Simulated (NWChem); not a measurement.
System meant: C4H4O2; SMILES [C@H]1(C=CO1)C=O

Input file for NWChem:

```
start job
memory heap 200 mb stack 900 mb global 1100 mb
geometry units angstroms noautosym nocenter noautoz
  O     -0.073079     2.372970     0.022832
  C     -0.260795     1.229028    -0.331696
  C     -0.069321     0.017399     0.564806
  C      1.097389    -0.828879     0.092256
  C      0.159416    -1.723515    -0.308886
  O     -0.974419    -1.061875     0.129036
  H     -0.551707     0.941582    -1.387244
  H     -0.187597     0.252932     1.641383
  H      2.181777    -0.701607     0.037851
  H      0.082022    -2.695878    -0.818529
end
basis spherical
  * library def2-svp
end
dft
  xc m06-2x
  iterations 150
end
property
  shielding
end
task dft property
```

End of the output:

```
 Vector   25  Occ=0.000000D+00  E= 1.196995D-01
              MO Center= -1.6D-01, -2.0D-01,  3.1D-01, r^2= 6.1D+00
   Bfn.  Coefficient  Atom+Function         Bfn.  Coefficient  Atom+Function
  ----- ------------  ---------------      ----- ------------  ---------------
    31      1.359025   3 C  s                91     -1.300060   8 H  s
    86      0.926010   7 H  s                17     -0.878596   2 C  s
   101     -0.779808  10 H  s                59      0.634713   5 C  s
    73      0.455611   6 O  s                36      0.425020   3 C  py
    37      0.411647   3 C  pz               96     -0.380972   9 H  s

 center of mass
 --------------
 x =  -0.09216720 y =   0.06925079 z =   0.04714616

 moments of inertia (a.u.)
 ------------------
         681.137558414429          23.152893997781           0.952687928870
          23.152893997781         170.690135074279          -2.121438383014
           0.952687928870          -2.121438383014         766.485267088923

     Multipole analysis of the density
     ---------------------------------

     L   x y z        total         alpha         beta         nuclear
     -   - - -        -----         -----         ----         -------
     0   0 0 0     -0.000000    -22.000000    -22.000000     44.000000

     1   1 0 0      0.443611      1.445738      1.445738     -2.447866
     1   0 1 0     -0.928720     -0.889536     -0.889536      0.850352
     1   0 0 1     -0.205225     -0.846489     -0.846489      1.487753

     2   2 0 0    -25.428144    -49.424771    -49.424771     73.421397
     2   1 1 0     -1.254805      7.344922      7.344922    -15.944649
     2   1 0 1      0.130542     -0.023570     -0.023570      0.177682
     2   0 2 0    -29.052923   -181.990138   -181.990138    334.927352
     2   0 1 1      1.181701     -1.149530     -1.149530      3.480761
     2   0 0 2    -24.414717    -27.607713    -27.607713     30.800708

          -----------------------------------------
          Chemical Shielding Tensors (GIAO, in ppm)
          -----------------------------------------

 ------------------------------------------------------------------------
  xm06: d2 not coded                    0
 ------------------------------------------------------------------------
 ------------------------------------------------------------------------
  current input line :
    25: task dft property
 ------------------------------------------------------------------------
 ------------------------------------------------------------------------
 This error has not yet been assigned to a category
 ------------------------------------------------------------------------
 For more information see the NWChem manual at https://nwchemgit.github.io

0: xm06: d2 not coded:Received an Error in Communication
```

Problem. What is wrong, and how is it mended?

Solution. The run crashed. Cause: this functional's second derivatives, which shieldings need, aren't coded here; the fix takes a hybrid GGA instead. This input runs:
```
start job
memory heap 200 mb stack 900 mb global 1100 mb
geometry units angstroms noautosym nocenter noautoz
  O     -0.073079     2.372970     0.022832
  C     -0.260795     1.229028    -0.331696
  C     -0.069321     0.017399     0.564806
  C      1.097389    -0.828879     0.092256
  C      0.159416    -1.723515    -0.308886
  O     -0.974419    -1.061875     0.129036
  H     -0.551707     0.941582    -1.387244
  H     -0.187597     0.252932     1.641383
  H      2.181777    -0.701607     0.037851
  H      0.082022    -2.695878    -0.818529
end
basis spherical
  O library def2-svp
  C library def2-svp
  H library def2-svp
end
dft
  xc pbe0
  iterations 150
end
property
  shielding
end
task dft property
```
It converges to -304.61771 Ha (PBE0/def2-SVP, GIAO).
